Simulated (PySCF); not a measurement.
Isomers of C9H9N.

All values: PBE0/pcSseg-1 (PySCF) at GFN2-xTB geometries, gas phase, one conformer each.

Task: Rank by HOMO energy, lowest first.
A. `[CH2:1]=[N:2][C@:3]12[CH:4]=[CH:5][C@@H:6]3[C@H:7]([CH:8]=[CH:9]1)[C@H:10]23` with C1–N2–C3–C4 -141°, N2–C3–C4–C5 150°, C4–C5–C6–C7 56°, C5–C6–C7–C8 0°, C6–C7–C8–C9 -56°
B. `[H]/[N:1]=[CH:2]/[CH:3]=[C:4]1[CH:5]=[CH:6][CH:7]=[CH:8][CH:9]=[CH:10]1` with N1–C2–C3–C4 1°
C. `[CH2:1]=[C:2]=[CH:3][CH2:4][c:5]1[cH:6][cH:7][cH:8][cH:9][n:10]1` with C2–C3–C4–C5 -110°, C3–C4–C5–C6 76°
D. `Cc1cccc(C)c1C#N` (2,6-dimethylbenzonitrile)
E. `[CH:1]#[C:2][CH2:3][C:4](=[CH2:5])[C:6](=[CH2:7])[CH2:8][C:9]#[N:10]` with C2–C3–C4–C5 93°, C3–C4–C6–C7 -145°, C4–C6–C8–C9 -90°
F. `[CH3:1][CH2:2][CH2:3][CH2:4][C:5]#[C:6][C:7]#[C:8][C:9]#[N:10]` with C1–C2–C3–C4 180°, C2–C3–C4–C5 180°

Result: F (-7.72 eV), D (-7.50 eV), E (-7.27 eV), C (-7.10 eV), A (-6.50 eV), B (-5.60 eV).

Task: Rank by dipole moment, highest first.
A. `Nc1ccc2c(c1)C=CC2`
B. `CC1=CNC2=CC=CC=C12` (3-methylindole)
C. `[CH2:1]=[C:2]=[CH:3][CH2:4][c:5]1[cH:6][cH:7][n:8][cH:9][cH:10]1` with C2–C3–C4–C5 -114°, C3–C4–C5–C6 -91°
D. `[H]/[N:1]=[CH:2]/[CH:3]=[C:4]1[CH:5]=[CH:6][CH:7]=[CH:8][CH:9]=[CH:10]1` with N1–C2–C3–C4 1°
E. 2,6-dimethylbenzonitrile (`Cc1cccc(C)c1C#N`)
F. `[CH:1]#[C:2][CH2:3][C:4](=[CH2:5])[C:6](=[CH2:7])[CH2:8][C:9]#[N:10]` with C2–C3–C4–C5 93°, C3–C4–C6–C7 -145°, C4–C6–C8–C9 -90°

Result: E (3.89 D), F (3.74 D), C (2.50 D), B (2.10 D), D (1.56 D), A (1.21 D).

Task: Rank by HOMO–LUMO gap, lowest first.
A. `[CH:1]#[C:2]/[C:3]([C:4]#[N:5])=[CH:6]/[CH2:7][C:8](=[CH2:9])[CH3:10]` with C3–C6–C7–C8 -115°, C6–C7–C8–C9 -100°
B. `[CH3:1][CH2:2][CH2:3][CH2:4][C:5]#[C:6][C:7]#[C:8][C:9]#[N:10]` with C1–C2–C3–C4 180°, C2–C3–C4–C5 180°
C. `[CH2:1]=[C:2]=[CH:3][CH2:4][c:5]1[cH:6][cH:7][n:8][cH:9][cH:10]1` with C2–C3–C4–C5 -114°, C3–C4–C5–C6 -91°
D. `[CH2:1]=[N:2][C@:3]12[CH:4]=[CH:5][C@@H:6]3[C@H:7]([CH:8]=[CH:9]1)[C@H:10]23` with C1–N2–C3–C4 -141°, N2–C3–C4–C5 150°, C4–C5–C6–C7 56°, C5–C6–C7–C8 0°, C6–C7–C8–C9 -56°
E. `[CH:1]#[C:2][CH2:3][C:4](=[CH2:5])[C:6](=[CH2:7])[CH2:8][C:9]#[N:10]` with C2–C3–C4–C5 93°, C3–C4–C6–C7 -145°, C4–C6–C8–C9 -90°
F. `[H]/[N:1]=[CH:2]/[CH:3]=[C:4]1[CH:5]=[CH:6][CH:7]=[CH:8][CH:9]=[CH:10]1` with N1–C2–C3–C4 1°

Result: F (3.60 eV), A (5.51 eV), B (5.67 eV), E (5.99 eV), D (6.25 eV), C (6.45 eV).

All values together:

| SMILES | μ (D) | HOMO (eV) | LUMO (eV) | lowest IAO charge (e) | highest IAO charge (e) | lowest Hirshfeld charge (e) | highest Hirshfeld charge (e) |
| --- | --- | --- | --- | --- | --- | --- | --- |
| [H]/N=C/C=C1C=CC=CC=C1 | 1.56 | -5.60 | -2.00 | -0.479 (N) | +0.247 (H) | -0.220 (N) | +0.106 (H) |
| C=C=CCc1ccncc1 | 2.50 | -7.27 | -0.82 | -0.364 (C) | +0.172 (H) | -0.168 (N) | +0.058 (H) |
| Cc1cccc(C)c1C#N | 3.89 | -7.50 | -1.45 | -0.430 (C) | +0.165 (H) | -0.221 (N) | +0.084 (C) |
| C=N[C@]12C=C[C@@H]3[C@H](C=C1)[C@@H]32 | 1.64 | -6.50 | -0.25 | -0.246 (N) | +0.162 (H) | -0.137 (N) | +0.055 (C) |
| Cn1ccc2ccccc21 | 2.55 | -5.85 | -0.27 | -0.309 (C) | +0.160 (H) | -0.105 (C) | +0.060 (H) |
| Nc1ccc2c(c1)C=CC2 | 1.21 | -5.61 | -0.50 | -0.512 (N) | +0.264 (H) | -0.201 (N) | +0.127 (H) |
| C#CCC(=C)C(=C)CC#N | 3.74 | -7.27 | -1.28 | -0.308 (C) | +0.203 (H) | -0.230 (N) | +0.093 (H) |
| Cc1c[nH]c2ccccc12 | 2.10 | -5.81 | -0.25 | -0.424 (C) | +0.286 (H) | -0.118 (C) | +0.153 (H) |
| C#C/C(C#N)=C/CC(=C)C | 3.76 | -7.50 | -1.99 | -0.427 (C) | +0.210 (H) | -0.209 (N) | +0.100 (H) |
| C=C=CCc1ccccn1 | 1.96 | -7.10 | -0.74 | -0.369 (C) | +0.171 (H) | -0.162 (N) | +0.071 (C) |
| C=CC(=C)c1ccncc1 | 2.37 | -7.04 | -1.06 | -0.312 (C) | +0.162 (H) | -0.167 (N) | +0.052 (H) |
| CCCCC#CC#CC#N | 6.96 | -7.72 | -2.05 | -0.416 (C) | +0.172 (H) | -0.187 (N) | +0.082 (C) |

Conformers: `[H]/[N:1]=[CH:2]/[CH:3]=[C:4]1[CH:5]=[CH:6][CH:7]=[CH:8][CH:9]=[CH:10]1` with N1–C2–C3–C4 1°; `[CH2:1]=[C:2]=[CH:3][CH2:4][c:5]1[cH:6][cH:7][n:8][cH:9][cH:10]1` with C2–C3–C4–C5 -114°, C3–C4–C5–C6 -91°; `[CH2:1]=[N:2][C@:3]12[CH:4]=[CH:5][C@@H:6]3[C@H:7]([CH:8]=[CH:9]1)[C@H:10]23` with C1–N2–C3–C4 -141°, N2–C3–C4–C5 150°, C4–C5–C6–C7 56°, C5–C6–C7–C8 0°, C6–C7–C8–C9 -56°; `[CH:1]#[C:2][CH2:3][C:4](=[CH2:5])[C:6](=[CH2:7])[CH2:8][C:9]#[N:10]` with C2–C3–C4–C5 93°, C3–C4–C6–C7 -145°, C4–C6–C8–C9 -90°; `[CH:1]#[C:2]/[C:3]([C:4]#[N:5])=[CH:6]/[CH2:7][C:8](=[CH2:9])[CH3:10]` with C3–C6–C7–C8 -115°, C6–C7–C8–C9 -100°; `[CH2:1]=[C:2]=[CH:3][CH2:4][c:5]1[cH:6][cH:7][cH:8][cH:9][n:10]1` with C2–C3–C4–C5 -110°, C3–C4–C5–C6 76°; `[CH2:1]=[CH:2][C:3](=[CH2:4])[c:5]1[cH:6][cH:7][n:8][cH:9][cH:10]1` with C1–C2–C3–C4 180°, C2–C3–C5–C6 -90°; `[CH3:1][CH2:2][CH2:3][CH2:4][C:5]#[C:6][C:7]#[C:8][C:9]#[N:10]` with C1–C2–C3–C4 180°, C2–C3–C4–C5 180°.

Timing: 12 timed runs behind this (PBE0/pcSseg-1 NMR shielding; inputs of 19 atoms) took 33 to 63 s of wall time each (median 40 s), on one thread of Arm Neoverse V2 (where recorded). Some hosts were shared with other jobs.
